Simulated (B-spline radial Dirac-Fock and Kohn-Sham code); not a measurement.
# Magnetic form factor of the 4f shell of Lr⁵⁵⁺

System: the Lr⁵⁵⁺ ion, configuration 1s2 2s2 2p6 3s2 3p6 3d10 4s2 4p6 4d10 4f2.

The run's input, task.json:

```json
{"items": [{
  "Z": 103,
  "q": 55,
  "cfg": [[1, 0, 2], [2, 0, 2], [2, 1, 6], [3, 0, 2], [3, 1, 6], [3, 2, 10], [4, 0, 2], [4, 1, 6], [4, 2, 10], [4, 3, 2]],
  "A": 266,
  "rrms": 5.9465,
  "do": ["scatter"],
  "s": [0.0, 0.04, 0.05, 0.06, 0.08, 0.09, 0.12, 0.15, 0.19, 0.23, 0.29, 0.37, 0.46, 0.57, 0.72, 0.9, 1.13, 1.41, 1.77, 2.22, 2.78, 3.48, 4.36],
  "pz": [0, 0.1, 0.15, 0.21, 0.31, 0.45, 0.65, 0.95, 1.4, 2.0, 2.9, 4.2, 6.2, 9.0, 13.0, 19.0, 28.0, 40.0, 58.0, 85.0, 120.0],
  "hv_scatter": [2000, 8047.8, 20000, 30000, 50000, 100000, 500000, 1000000]
}]}
```

Run with: `python xray_run.py task.json out`

Level of theory: Dirac-Fock orbitals of the configuration average with a finite nucleus; a radial B-spline solver. ⟨j_K⟩ is the integral of the 4f radial density with the spherical Bessel function j_K(4πsr), s = sin θ/λ.

Hund's rules give S = 1, L = 5, J = 4 for 4f2, so g = 0.800, and the dipole approximation is F = ⟨j0⟩ + C₂⟨j2⟩ with C₂ = (2 − g)/g = 1.500.

| s (Å⁻¹) | ⟨j0⟩ | ⟨j2⟩ | ⟨j4⟩ | ⟨j6⟩ | F (dipole) |
| --- | --- | --- | --- | --- | --- |
| 0 | 1.0000 | 0.0000 | 0.0000 | 0.0000 | 1.0000 |
| 0.04 | 0.9992 | 0.0003 | 0.0000 | 0.0000 | 0.9997 |
| 0.05 | 0.9987 | 0.0005 | 0.0000 | 0.0000 | 0.9995 |
| 0.06 | 0.9981 | 0.0008 | 0.0000 | 0.0000 | 0.9992 |
| 0.08 | 0.9966 | 0.0013 | 0.0000 | 0.0000 | 0.9986 |
| 0.09 | 0.9957 | 0.0017 | 0.0000 | 0.0000 | 0.9983 |
| 0.12 | 0.9924 | 0.0030 | 0.0000 | 0.0000 | 0.9970 |
| 0.15 | 0.9882 | 0.0047 | 0.0000 | 0.0000 | 0.9953 |
| 0.19 | 0.9811 | 0.0075 | 0.0000 | 0.0000 | 0.9924 |
| 0.23 | 0.9724 | 0.0110 | 0.0000 | 0.0000 | 0.9889 |
| 0.29 | 0.9565 | 0.0172 | 0.0001 | 0.0000 | 0.9824 |
| 0.37 | 0.9301 | 0.0276 | 0.0003 | 0.0000 | 0.9714 |
| 0.46 | 0.8939 | 0.0415 | 0.0007 | 0.0000 | 0.9561 |
| 0.57 | 0.8415 | 0.0612 | 0.0016 | 0.0000 | 0.9333 |
| 0.72 | 0.7584 | 0.0914 | 0.0038 | 0.0001 | 0.8955 |
| 0.9 | 0.6473 | 0.1291 | 0.0084 | 0.0003 | 0.8410 |
| 1.13 | 0.4994 | 0.1738 | 0.0181 | 0.0012 | 0.7601 |
| 1.41 | 0.3299 | 0.2139 | 0.0354 | 0.0035 | 0.6508 |

Radial moments of the shell: ⟨r²⟩ = 0.07165, ⟨r⁴⟩ = 0.008015, ⟨r⁶⟩ = 0.001293 in powers of bohr.

Values without a named source are computed, but for edge energies of neutral atoms, which are taken from tables.
